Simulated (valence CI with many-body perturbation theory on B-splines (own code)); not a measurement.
**Db LXXXIII in brief**

Method: relativistic CI+MBPT: five valence electrons over a frozen Dirac-Fock core [Ar], radial functions for each j: 7 s, 7 p, 8 d, 6 f, 4 g, 1 h, with the one-electron correlation potential Σ1, the two-electron term Σ2, the three-electron term Σ3, Breit, model QED; selected CI, second order for the rest, scaled by the run's own slope (own B-spline code, finite nucleus).

No measured spectrum was set against this ion. As an estimate, large intervals hold to a few tenths of a per cent, small ones and those within an open d or f shell to about a per cent. The list stops below the first excitations out of the core. Only levels of the ground parity were solved; by the run's estimate the other parity begins above the list, which can be wrong where configurations are misplaced.

Levels are named by their leading jj configuration (3d3/2^4 stands for four electrons in 3d with j = 3/2), which in mixed levels can hold well under half, so a name can repeat and another be missing.

Rates and lifetimes use the calculated energies. Strong lines usually hold to 10 to 20 %, long lifetimes can be off by a factor of two.

(1) What is the ground level?

(2) What is the ionisation energy?

(3) How well does LS coupling describe the low levels?

## Answers

(1) (3d3/2^4 3d5/2) J=5/2, composition 29 % 3d5 2D + 21 % 3d5 2F + 21 % 3d5 4P, g = 1.195.

(2) 11443 eV; NIST lists 11440 ± 170 eV (theoretical).

(3) Among the lowest 9 levels the leading LS term, summed over configurations, holds 36 % on average. For single configurations the figures are 36 % in LS and 100 % in jj coupling. Terms mix most in the J = 5/2 level at 349.58 eV, where the leading one holds 27 %.

Timing: the calculation behind this took 51 s of wall time on one thread of Arm Neoverse N1. The host was shared with other jobs.
